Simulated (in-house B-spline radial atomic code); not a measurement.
Ra+: [Rn] 7s1

All numbers are computed (Dirac-Kohn-Sham wB97X, spherical fractional occupations; Fermi nucleus of rms radius 5.7211 fm) with a B-spline radial code for spherical atoms, not measured.

Z_r = [3n² - l(l+1)]/(2<r>); Z_e = n√(-2ε); the last column is Slater's effective charge. Values are occupation-weighted means over j. An effective charge above Z reflects the relativistic contraction of the inner shells.

```csv
shell,electrons,ε (eV),<r> (bohr),Z_r,Z_e,Slater
1s,2,-104030,0.01457,102.97,87.44,87.70
2s,2,-19137,0.06046,99.24,75.01,83.85
2p,6,-16382,0.05568,89.81,69.40,83.85
3s,2,-4766.4,0.1572,85.88,56.15,76.75
3p,6,-3976.9,0.1597,78.27,51.29,76.75
3d,10,-3134.6,0.1463,71.77,45.54,66.85
4s,2,-1183.2,0.3437,69.83,37.30,60.25
4p,6,-920.34,0.3665,62.75,32.90,60.25
4d,10,-608.49,0.3842,54.66,26.75,48.85
4f,14,-286.24,0.388,46.39,18.35,37.45
5s,2,-255.96,0.7337,51.11,21.69,30.35
5p,6,-176.03,0.8229,44.36,17.98,30.35
5d,10,-80.525,0.9965,34.62,12.16,16.85
6s,2,-45.819,1.69,31.95,11.01,10.25
6p,6,-26.586,2.078,25.51,8.39,10.25
7s,1,-7.7864,4.47,16.44,5.30,3.20
```

The least bound orbital is 7s1/2 at -7.786 eV, and it is also the most diffuse (<r> = 4.47 bohr).

Spin-orbit splittings of the orbital energies (j = l + 1/2 above j = l - 1/2 when positive): 2p 3075 eV, 3p 701.3 eV, 3d 145.3 eV, 4p 179 eV, 4d 33.31 eV, 4f 8.27 eV, 5p 39.18 eV, 5d 5.62 eV, 6p 5.968 eV.

For the 1s electron the small component carries 11.5 % of the norm, the zero-frequency Breit interaction raises the level by 437.8 eV, self-energy by 293.3 eV, and vacuum polarisation lowers it by 68.64 eV.

Caution: exact exchange at fractional occupations of open shells leaves self-interaction of up to several eV.

Run time: the calculation behind this took 22 s on one thread (processor not recorded).
